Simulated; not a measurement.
Reaction (ligand exchange at a B–O bond): `BO[CH2][GeH3]` + `C[NH][ZnH]` → `B[N](C)[ZnH]` + `O[CH2][GeH3]`

Calculated with an electronic-structure code (gas phase, PBE0-D4/def2-TZVP geometries, no zero-point term in ΔE). CCSD(T)/CBS adds triple-zeta CCSD(T) − MP2 to the extrapolated MP2 energy (def2 sets, frozen cores). Functionals use def2-TZVPP. B3LYP here is the variant with VWN-RPA as its local correlation; programs differ in this. For Ge outer-core shells are correlated without core-valence functions, which leaves a few kJ/mol of doubt a bond. Scalar relativity is left out up to krypton. One conformer a species, not always the lowest.

```csv
level,ΔE (kcal/mol)
B3LYP-D4,-1.9
ωB97M-V,-2.8
r2SCAN,-3.0
MP2/def2-TZVPP,-3.6
```

**Question.** What does CCSD(T)/CBS give? (Best estimate.)

**Answer.** Computed: -3.1 kcal/mol. The listed levels differ from it by 1.2, 0.3, 0.1, -0.5 kcal/mol.

Largest T1 diagnostic among the species: 0.016.

In def2-TZVPP, CCSD(T) changes the Hartree–Fock value by −2.5 kcal/mol (the triples alone add −0.4 kcal/mol) and MP2 by −2.5 kcal/mol.

Wall-clock times of runs on species here (8 to 11 atoms): PBE0-D4/def2-TZVPP single point (4 runs), 1.2 to 3.4 s each; CCSD(T)/def2-TZVPP single point (2 runs), 31 s to 2.9 min each. They ran on 2 to 4 threads of various AMD EPYC, Arm Neoverse and Intel Xeon processors. The hosts were shared, so the times are rough. The program was a development build.
